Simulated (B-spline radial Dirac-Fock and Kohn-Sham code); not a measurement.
# The free radon atom: differential elastic cross section for electrons at 1 keV

The computed values come from a radial atomic solver: relativistic (Dirac) partial waves in the static field of the Dirac-Fock atom with Furness-McCarthy exchange, without polarisation or absorption potentials.

Input of the calculation (task.json; shells as n, l, electrons):

```json
{"items": [{
  "Z": 86,
  "q": 0,
  "cfg": [[1, 0, 2], [2, 0, 2], [2, 1, 6], [3, 0, 2], [3, 1, 6], [3, 2, 10], [4, 0, 2], [4, 1, 6], [4, 2, 10], [4, 3, 14], [5, 0, 2], [5, 1, 6], [5, 2, 10], [6, 0, 2], [6, 1, 6]],
  "A": 222,
  "rrms": 5.6915,
  "do": "elastic",
  "energies": [[1000, 0]],
  "theta": [0, 1, 2, 3, 5, 7, 10, 15, 20, 25, 30, 40, 50, 60, 70, 80, 90, 100, 110, 120, 130, 140, 150, 160, 170, 180]
}]}
```

Launch: `python xray2_run.py task.json out`

```csv
θ (°),dσ/dΩ (Å²/sr),Sherman function
0,48.5,0.000
1,47.2,0.000
2,43.4,0.000
3,38.0,0.000
5,25.5,0.000
7,15.1,-0.001
10,6.32,-0.002
15,1.89,-0.005
20,0.820,-0.003
25,0.436,0.011
30,0.281,0.031
40,0.153,0.035
50,0.0690,-0.050
60,0.0307,-0.189
70,0.0464,0.013
80,0.0597,0.133
90,0.0309,0.263
100,0.00100,0.944
110,0.0255,-0.266
120,0.0798,-0.113
130,0.0862,-0.070
140,0.0323,-0.082
150,0.00924,-0.236
160,0.0997,-0.034
170,0.256,-0.012
180,0.335,0.000
```

The total elastic cross section is 3.30 Å², the first transport cross section 0.736 Å² and the second, weighted with (3/2) sin²θ, 0.735 Å². The mean deflection is ⟨1 − cos θ⟩ = 0.223, and 9.3 % of the collisions scatter beyond 90°.

On this grid of angles the cross section has minima near 60°, 100°, 150°, from interference among the few low partial waves with large phase shifts.

Phase shifts modulo π (rad) for κ = −1 to −5: -1.407, -0.448, 0.591, -1.527, -0.208.
